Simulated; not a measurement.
Species: Ge4+. Configuration: [Ar] 3d10. Calculated with a radial shooting solver on a logarithmic mesh with Libxc functionals: Dirac Kohn-Sham, BLYP, spin-unpolarised, spherical densities, point nucleus.

Normalised radial functions P(r) = r R(r) (large component), r in bohr:

r	2p3/2	3p1/2	3p3/2
0.005179	0.0239	0.0123	0.0093
0.007665	0.0500	0.0240	0.0195
0.01143	0.1042	0.0473	0.0406
0.01692	0.2083	0.0907	0.0810
0.02525	0.4050	0.1706	0.1570
0.03736	0.7324	0.2992	0.2818
0.05574	1.2280	0.4831	0.4639
0.08249	1.8015	0.6652	0.6501
0.1231	2.2262	0.7036	0.7029
0.1821	2.1348	0.3833	0.4050
0.2717	1.4283	-0.3692	-0.3303
0.4021	0.5888	-1.1375	-1.1059
0.5998	0.1179	-1.3214	-1.3188
0.8877	0.0093	-0.8569	-0.8746
1.324	0.0002	-0.3021	-0.3168
1.96	0.0000	-0.0511	-0.0555
2.924	0.0000	-0.0028	-0.0032
4.327	0.0000	0.0000	0.0000
6.455	0.0000	0.0000	0.0000

2p3/2: eigenvalue -1237.7 eV, 0 radial nodes, <r> = 0.185 bohr, 90 % of the charge inside 0.302 bohr. 3p1/2: eigenvalue -167.44 eV, 1 radial node at r = 0.228 bohr, <r> = 0.638 bohr, 90 % of the charge inside 0.982 bohr. 3p3/2: eigenvalue -163.14 eV, 1 radial node at r = 0.232 bohr, <r> = 0.649 bohr, 90 % of the charge inside 0.998 bohr.

The run behind this needed 0.13 s of wall time on one thread (processor not recorded).
